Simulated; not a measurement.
Gas-phase electronic energies from the program, PBE0-D4/def2-TZVP geometries. CCSD(T)/CBS adds triple-zeta CCSD(T) − MP2 to the extrapolated MP2 energy (def2 sets, frozen cores). Elements past krypton have def2 core potentials. For Sn outer-core shells are correlated without core-valence functions, which leaves a few kJ/mol of doubt a bond. Each species was taken in one conformer, which may not be the lowest.

`NBO[SiH2]Cl` + `C[S][SnH]([F])[F]` → `NBO[SiH2]F` + `C[S][SnH]([F])[Cl]`  (redistribution)

```tsv
species	HF/def2-QZVPP energy (Eh)
`NBO[SiH2]Cl`	-905.66857
`C[S][SnH]([F])[F]`	-850.18631
`NBO[SiH2]F`	-545.64934
`C[S][SnH]([F])[Cl]`	-1210.23987
```

Q: Work out ΔE.

A: ΔE = (-545.64934) + (-1210.23987) − (-905.66857) − (-850.18631) = -0.03433 Eh = -90.1 kJ/mol. CCSD(T)/CBS gives -80.7 kJ/mol.

Largest T1 diagnostic among the species: 0.014.

From PBE to PBE0 (25 % exact exchange), in def2-TZVPP and without D4, ΔE moves by −6.5 kJ/mol. In def2-TZVPP, CCSD(T) changes the Hartree–Fock value by +8.9 kJ/mol (the triples alone add +1.8 kJ/mol) and MP2 changes it by +7.4 kJ/mol.

Wall times of runs on species here: PBE0-D4/def2-TZVP vibrational analysis (3 runs), 1.8 to 3.3 min each. They ran on 2 to 4 threads of AMD EPYC 7R13 (where recorded), plus one NVIDIA H100 GPU for one of the runs. Some shared hosts and GPUs; development build.
